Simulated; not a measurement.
Two members of one family (S-phenylthianthrenium salts), computed with an electronic-structure code in the gas phase. The two geometries come from different levels. Binding counts from free atoms in the multiplicity of their measured ground term, without zero-point energy. The structures are stationary points that may keep the symmetry of their start.

First: S-phenylthianthrenium hydroxide (singlet, charge 0, PBE-D4/def2-SVP geometry).

```xyz
35

O    -2.437   -1.645   -0.473
H    -2.537   -2.032   -1.367
C    -1.155   -0.342    3.968
C    -0.626    0.675    3.155
C    -0.435    0.454    1.784
C    -0.796   -0.787    1.239
S    -0.537   -1.140   -0.519
C     1.376   -0.680   -0.441
C     2.175   -0.910    0.694
C     3.575   -0.939    0.591
C     4.197   -0.739   -0.651
C     3.417   -0.507   -1.791
C     2.014   -0.495   -1.678
S     1.055   -0.284   -3.175
C    -0.273    0.721   -2.562
C    -0.669    1.858   -3.295
C    -1.745    2.640   -2.857
C    -2.434    2.293   -1.682
C    -2.060    1.159   -0.953
C    -0.975    0.383   -1.389
C    -1.347   -1.803    2.030
C    -1.512   -1.576    3.405
H    -1.296   -0.166    5.045
H    -0.355    1.649    3.590
H    -0.002    1.236    1.143
H     1.706   -1.082    1.674
H     4.183   -1.122    1.491
H     5.294   -0.756   -0.734
H     3.887   -0.328   -2.770
H    -0.114    2.121   -4.207
H    -2.045    3.526   -3.436
H    -3.286    2.898   -1.340
H    -2.635    0.824   -0.079
H    -1.673   -2.735    1.551
H    -1.935   -2.370    4.037
```

| level | HOMO (eV) | LUMO (eV) | gap (eV) | binding per atom (eV) |
| --- | --- | --- | --- | --- |
| LDA (SPW92)/def2-TZVP | -5.17 | -2.18 | 2.99 | 5.85 |
| PBE-D4/def2-TZVP | -4.96 | -1.92 | 3.04 | 5.22 |
| revPBE-D4/def2-TZVP | -4.87 | -1.82 | 3.05 | 5.09 |
| r2SCAN-D4/def2-TZVP | -5.15 | -1.78 | 3.37 | 5.04 |
| PBE0-D4/def2-SVP | -5.87 | -0.94 | 4.93 | 5.16 |

Second: S-phenylthianthrenium trifluoroacetate (singlet, charge 0, r2SCAN-D4/def2-SVP geometry).

```
atom   x (Å)   y (Å)   z (Å)
  O1   2.860  -0.729   1.407
  C2   2.054  -1.450   1.991
  O3   0.786  -1.497   1.866
  C4   2.571  -2.462   3.045
  F5   2.073  -2.168   4.265
  F6   2.182  -3.716   2.746
  F7   3.905  -2.463   3.143
  C8  -3.979  -1.019   1.200
  C9  -3.539  -0.737  -0.100
 C10  -2.229  -0.307  -0.317
 C11  -1.374  -0.169   0.782
 S12   0.309   0.431   0.582
 C13  -0.052   1.984  -0.347
 C14  -1.228   2.717  -0.151
 C15  -1.338   4.007  -0.673
 C16  -0.276   4.568  -1.388
 C17   0.895   3.839  -1.591
 C18   1.020   2.546  -1.059
 S19   2.559   1.691  -1.268
 C20   1.985   0.041  -1.551
 C21   2.607  -0.733  -2.541
 C22   2.210  -2.054  -2.746
 C23   1.180  -2.611  -1.981
 C24   0.551  -1.854  -0.992
 C25   0.963  -0.537  -0.788
 C26  -1.790  -0.461   2.083
 C27  -3.108  -0.880   2.284
 H28  -5.006  -1.356   1.364
 H29  -4.217  -0.853  -0.949
 H30  -1.878  -0.076  -1.326
 H31  -2.054   2.289   0.422
 H32  -2.258   4.577  -0.513
 H33  -0.361   5.578  -1.801
 H34   1.724   4.259  -2.168
 H35   3.402  -0.286  -3.144
 H36   2.708  -2.652  -3.514
 H37   0.876  -3.649  -2.136
 H38  -0.208  -2.293  -0.343
 H39  -1.079  -0.399   2.908
 H40  -3.448  -1.115   3.297
```

Q: Estimate the same table for the second.

A: 
```json
{"level": "LDA (SPW92)/def2-TZVP", "HOMO (eV)": "-5.45", "LUMO (eV)": "-2.80", "gap (eV)": "2.64", "binding per atom (eV)": "5.98"}
{"level": "PBE-D4/def2-TZVP", "HOMO (eV)": "-5.16", "LUMO (eV)": "-2.54", "gap (eV)": "2.62", "binding per atom (eV)": "5.30"}
{"level": "revPBE-D4/def2-TZVP", "HOMO (eV)": "-5.05", "LUMO (eV)": "-2.44", "gap (eV)": "2.60", "binding per atom (eV)": "5.15"}
{"level": "r2SCAN-D4/def2-TZVP", "HOMO (eV)": "-5.46", "LUMO (eV)": "-2.43", "gap (eV)": "3.02", "binding per atom (eV)": "5.11"}
{"level": "PBE0-D4/def2-SVP", "HOMO (eV)": "-6.38", "LUMO (eV)": "-1.62", "gap (eV)": "4.76", "binding per atom (eV)": "5.23"}
```

Timing: 22 timed runs behind this (inputs of 35 to 40 atoms) took 3 to 41 s of wall time each (median 10 s), on one NVIDIA H100 GPU, with 2 threads of AMD EPYC 7R13. Among them: PBE0-D4/def2-SVP single point (2 runs, 35 to 40 atoms), 3 to 8.5 s each; PBE0-D4/def2-TZVP single point (2 runs, 35 to 40 atoms), 5.5 to 11 s each; r2SCAN-D4/def2-TZVP single point (2 runs, 35 to 40 atoms), 6.5 to 10 s each; PBE-D4/def2-TZVP single point (8 runs, 35 to 40 atoms), 7 to 28 s each; PBE-D4/def2-SVP relaxation (35 atoms), 33 s; r2SCAN-D4/def2-SVP relaxation (40 atoms), 41 s. Launch command of the longest: `dft run in.yaml --threads 2 --pin off --events-out ev --progress --plain --max-ram 20480MiB --backend cuda --devices 0, --max-vram 18GiB`. The times give a sense of scale, and aren't a controlled comparison. The hosts and some GPUs were shared, so the times are rough. The program was a development build.
